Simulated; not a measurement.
Consider the substitution at a C–Cl bond: `OC(Cl)O[SiH3]` + H–F → `OC(F)O[SiH3]` + HCl.

Program: an electronic-structure code. Geometries: PBE0-D4/def2-TZVP. ΔE: electronic, gas phase. CCSD(T)/CBS is the MP2 limit (def2-TZVPP, def2-QZVPP) plus CCSD(T) − MP2 in def2-TZVPP, frozen cores. This one scheme is used for every species. DFT in def2-TZVPP. B3LYP here is the variant with VWN-RPA as its local correlation; programs differ in this. HSE06 is defined as in plane-wave codes. Each species was taken in one conformer, which may not be the lowest.

`OC(Cl)O[SiH3]`:

Cartesian coordinates in Å:
```
O -0.970 1.117 -0.898
C 0.132 1.153 -0.087
Cl 0.124 2.623 0.957
O 0.225 0.070 0.752
Si 0.289 -1.497 0.195
H -1.760 1.120 -0.344
H 1.003 1.252 -0.736
H -1.053 -1.977 -0.213
H 0.792 -2.291 1.337
H 1.218 -1.572 -0.963
```

H–F:

```xyz
2

F     0.340    0.226    0.211
H    -0.340   -0.226   -0.211
```

`OC(F)O[SiH3]`:

Cartesian coordinates in Å:
```
O 0.143 -2.236 -0.526
C 0.036 -1.111 0.218
F 1.231 -0.850 0.872
O -0.256 -0.028 -0.568
Si -0.258 1.545 -0.023
H 0.647 -2.021 -1.320
H -0.710 -1.284 0.998
H -0.928 1.605 1.302
H 1.119 2.082 0.086
H -1.025 2.299 -1.039
```

HCl:

```xyz
2

Cl    0.589    0.249   -0.001
H    -0.589   -0.249    0.001
```

Problem. Is it downhill or uphill in electronic energy at CCSD(T)/CBS, and by how much? (Best estimate.)

Solution. The calculation gave: Downhill: ΔE = -21.4 kJ/mol.

Problem. What do these levels give: BLYP-D4, B3LYP-D4, HSE06-D4, PBE-QIDH, PBE, revPBE, r2SCANh, HF/def2-SVP, MP2/def2-SVP, CCSD/def2-SVP, CCSD/def2-TZVPP, MP2/CBS(def2)? (Estimate.)

Solution. The program gave: BLYP-D4 -24.3, B3LYP-D4 -28.4, HSE06-D4 -26.1, PBE-QIDH -27.6, PBE -27.1, revPBE -26.9, r2SCANh -32.7, HF/def2-SVP -68.9, MP2/def2-SVP -44.8, CCSD/def2-SVP -53.5, CCSD/def2-TZVPP -32.8, MP2/CBS(def2) -12.2 kJ/mol.

Largest T1 diagnostic among the species: 0.012.

At CCSD(T), def2-SVP lies −29.8 kJ/mol from the extrapolated value and def2-TZVPP −7.5 kJ/mol. From BLYP to BHLYP (50 % exact exchange), in def2-TZVPP and without D4, ΔE moves by −7.3 kJ/mol.

Wall-clock times of runs on species here (2 to 10 atoms): CCSD(T)/def2-QZVPP single point (2 runs), 0.75 to 0.95 s each on 2 threads; PBE0-D4/def2-TZVPP single point (4 runs), 0.15 to 3 s each on 2 to 4 threads; CCSD(T)/def2-SVP single point (4 runs), 0.1 to 4.9 s each on 2 to 4 threads; PBE0-D4/def2-TZVP relaxation (4 runs), 0.65 to 63 s each on 2 to 4 threads; MP2/def2-QZVPP single point (2 runs), 21 to 23 s each on 4 threads; CCSD(T)/def2-TZVPP single point (4 runs), 0.25 s to 2.7 min each on 2 to 4 threads. The processor was Arm Neoverse V1 (where recorded). Some hosts were shared, and the program was a development build.
